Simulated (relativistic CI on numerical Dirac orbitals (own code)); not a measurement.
Db95+: sensitivity of the levels to the model

Base calculation: Dirac-Coulomb-Breit CI, orbitals from a KLI potential per configuration, model QED, unscaled Slater integrals.

Configuration list (outside the closed core 1s2): 2s2 2p6, 2s2 2p5 3s, 2s2 2p5 3p, 2s2 2p5 3d, 2s 2p6 3s, 2s 2p6 3p, 2s2 2p5 4s, 2s2 2p5 4p, 2s 2p6 3d, 2s2 2p5 4d, 2s2 2p5 4f, 2s2 2p4 3s2, 2s2 2p4 3s 3p, 2s2 2p5 5s, 2s2 2p4 3s 3d, 2s2 2p5 5p, 2s2 2p4 3p2, 2s2 2p5 5d, 2s2 2p5 5f, 2s2 2p5 5g, 2s2 2p4 3p 3d, 2s 2p5 3s2, 2s2 2p4 3d2, 2s 2p6 4s, 2s 2p6 4p, 2s 2p6 4d, 2s 2p5 3s 3p, 2s 2p6 4f, 2s 2p5 3s 3d, 2s 2p5 3p2, 2s 2p5 3p 3d, 2s 2p6 5s, 2s 2p6 5p, 2s 2p6 5d, 2s 2p6 5f, 2s 2p6 5g. Levels of other configurations are missing.

Variants: (1) P86 correlation estimate; (2) QED terms removed. Shifts of the energy above 2s2 2p6 1S_0, in eV, for the lowest level and the first level of each name with at least 55 % of one term (blank where a level changes its place among those of its configuration and J or its character, or is not in the variant):

| Level | Base | Δ(1) | Δ(2) |
| --- | --- | --- | --- |
| 2s2 2p6 1S_0 | 0.0 | 0.0 | 0.0 |
| 2s2 2p5 3s 3P°_2 | 16387.0 | +1.2 | -5.5 |
| 2s2 2p5 3s 1P°_1 | 16402.1 | +1.2 | -5.5 |
| 2s2 2p5 3p 3D_3 | 18827.7 | +1.2 | +11.3 |
| 2s2 2p5 3p 1P_1 | 18829.7 | +1.2 | +11.3 |
| 2s2 2p5 3p 3P_2 | 18850.8 | +1.2 | +11.3 |
| 2s2 2p5 3p 1S_0 | 18947.4 | +1.2 | +11.4 |
| 2s2 2p5 3d 3P°_0 | 19078.9 | +1.1 | +16.2 |
| 2s2 2p5 3d 3P°_1 | 19092.0 | +1.1 | +16.2 |
| 2s2 2p5 3d 3F°_4 | 19511.3 | +1.1 | +15.3 |
| 2s2 2p5 3d 3D°_3 | 19540.0 | +1.1 | +15.3 |
| 2s2 2p5 3d 1P°_1 | 19580.1 | +1.1 | +15.3 |
| 2s2 2p5 3s 3P°_0 | 24094.3 | +1.2 | -0.6 |
| 2s2 2p5 3s 3P°_1 | 24096.3 | +1.2 | -0.7 |

At this charge energies of transitions that change n are usually good to better than 1 %, and those within a shell (Δn = 0) to a few per cent.

Ionisation energy from the two ground configurations alone: base 33764.2 eV; QED terms removed 33780.5 eV. The NIST ASD value (theoretical) is 33800 eV.

LS names give the leading component of a level, which can be under half, so a name can repeat, a term be missing and a line seem to break the LS rules.

Timing: 3 timed runs behind this needed 0.94 to 2.4 s of wall time each, on one thread (processor not recorded).
